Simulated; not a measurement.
Values are calculated unless marked as measured or tabulated.
Species: Md. Configuration: [Hg] 5f13 6p5 7s2 6d1 (not the ground configuration).

Level of theory: scalar-relativistic Kohn-Sham, r2SCAN, spin-unpolarised, spherical densities, finite nucleus; meta-GGA in the generalised Kohn-Sham scheme; Fermi nuclear charge, rms radius 5.89 fm (estimated from 0.836 A^(1/3) + 0.57 fm) (a radial shooting solver on a logarithmic mesh with Libxc functionals).

Energy parts (eV):
part                       energy
total                  -969044.11
kinetic                1190735.96
electron-nucleus      -2500265.27
Hartree                 355744.64
exchange-correlation    -15259.44

Orbitals (lengths in bohr, moments of r in powers of bohr; r(max) is where P^2 peaks; r(90%) holds 90 % of the orbital's charge):
| orbital | occ. | eigenvalue (eV) | <r^4> | <r> | r(90%) | r(max) |
|---|---|---|---|---|---|---|
| 1s | 2 | -146368.0 | 1.171e-07 | 0.01181 | 0.0221 | 0.006774 |
| 2s | 2 | -28442.30 | 0.00001525 | 0.04949 | 0.0777 | 0.04153 |
| 2p | 6 | -22750.76 | 0.00001548 | 0.04751 | 0.0779 | 0.03659 |
| 3s | 2 | -7406.405 | 0.0005355 | 0.1280 | 0.188 | 0.1184 |
| 3p | 6 | -5855.181 | 0.0006938 | 0.1345 | 0.202 | 0.1236 |
| 3d | 10 | -4696.293 | 0.0005453 | 0.1231 | 0.190 | 0.1017 |
| 4s | 2 | -1994.976 | 0.01032 | 0.2747 | 0.392 | 0.2626 |
| 4p | 6 | -1489.054 | 0.01511 | 0.2999 | 0.432 | 0.2852 |
| 4d | 10 | -1045.137 | 0.01857 | 0.3100 | 0.457 | 0.2877 |
| 4f | 14 | -599.7830 | 0.01871 | 0.2996 | 0.459 | 0.2462 |
| 5s | 2 | -462.5316 | 0.1689 | 0.5581 | 0.786 | 0.5346 |
| 5p | 6 | -300.9493 | 0.2876 | 0.6333 | 0.899 | 0.5989 |
| 5d | 10 | -148.0417 | 0.5510 | 0.7301 | 1.06 | 0.6661 |
| 5f | 13 | -9.0027 | 4.557 | 1.065 | 1.71 | 0.8020 |
| 6s | 2 | -66.4858 | 4.120 | 1.228 | 1.75 | 1.120 |
| 6p | 5 | -29.0184 | 11.78 | 1.564 | 2.27 | 1.366 |
| 6d | 1 | -1.3457 | 420.6 | 3.262 | 5.42 | 2.167 |
| 7s | 2 | -5.0918 | 349.6 | 3.626 | 5.35 | 3.064 |

The highest occupied level is 6d at -1.346 eV. The density falls to 0.001 e/bohr^3 at r = 5.12 bohr.

Cost: the run behind this took 0.24 s of wall time on one thread (processor not recorded).
